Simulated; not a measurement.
Gas-phase reaction R1 → P1, each structure at its B3LYP-D3(BJ)/def2-TZVP stationary point, reached from a drawn start; harmonic modes at that level show minima.
R1, H9NOSi2 (SMILES O.[SiH3]N[SiH3]) (charge 0, multiplicity 1):
```xyz
13

Si     1.31446    -0.87050     0.67734
N     -0.09956    -0.66262    -0.32104
Si    -1.69049    -0.20020     0.22164
H      2.50646    -0.92399    -0.19525
H      1.37819     0.29300     1.58877
H      1.27130    -2.10544     1.49930
H     -0.09280    -1.21167    -1.17263
H     -2.40107    -1.28835     0.93825
H     -2.49501     0.19706    -0.95312
H     -1.51856     0.93591     1.15340
O      0.68840     2.05393    -1.51369
H      0.44264     1.17171    -1.19402
H      0.69605     2.61096    -0.72894
```
P1, H9NOSi2 (SMILES N[SiH3].O[SiH3]) (charge 0, multiplicity 1):
```json
[
 {"atom": "Si", "x (Å)": "0.1778", "y (Å)": "-1.4943", "z (Å)": "-1.1584"},
 {"atom": "N", "x (Å)": "1.6303", "y (Å)": "-0.6047", "z (Å)": "-0.9395"},
 {"atom": "H", "x (Å)": "0.3884", "y (Å)": "-2.4777", "z (Å)": "-2.2427"},
 {"atom": "H", "x (Å)": "-0.8850", "y (Å)": "-0.5317", "z (Å)": "-1.5554"},
 {"atom": "H", "x (Å)": "-0.3401", "y (Å)": "-2.2183", "z (Å)": "0.0327"},
 {"atom": "H", "x (Å)": "2.5198", "y (Å)": "-1.0778", "z (Å)": "-0.9238"},
 {"atom": "H", "x (Å)": "1.6481", "y (Å)": "0.2239", "z (Å)": "-0.3650"},
 {"atom": "Si", "x (Å)": "-0.6602", "y (Å)": "1.4805", "z (Å)": "1.5148"},
 {"atom": "O", "x (Å)": "-1.8476", "y (Å)": "1.3770", "z (Å)": "0.3780"},
 {"atom": "H", "x (Å)": "-0.4845", "y (Å)": "0.2071", "z (Å)": "2.2551"},
 {"atom": "H", "x (Å)": "0.6525", "y (Å)": "1.8178", "z (Å)": "0.8999"},
 {"atom": "H", "x (Å)": "-1.0583", "y (Å)": "2.5582", "z (Å)": "2.4401"},
 {"atom": "H", "x (Å)": "-1.7415", "y (Å)": "0.7399", "z (Å)": "-0.3359"}
]
```

P less R. No zero-point or thermal terms. One arrangement of each flexible species, with no search for the lowest. No counterpoise correction.

Correlated levels freeze the cores.

Run with an electronic-structure code (Gaussian orbitals). Each number belongs to the level named beside it.

```tsv
level	reaction energy (kJ/mol)
revPBE/def2-TZVPPD	-22.8
B97M-V/def2-TZVPPD	-30.1
PBE0/def2-TZVPPD	-22.7
BHLYP/def2-TZVPPD	-31.2
CAM-B3LYP/def2-TZVPPD	-29.4
wB97M-V/def2-TZVPPD	-22.9
B2PLYP/def2-TZVPPD	-26.1
MP2/aug-cc-pV(D+d)Z	-10.1
MP2/aug-cc-pV(T+d)Z	___
```

Task: Complete the blanks.

Result: 
- MP2/aug-cc-pV(T+d)Z, reaction energy (kJ/mol): -20.1

The program is a first-principles code.
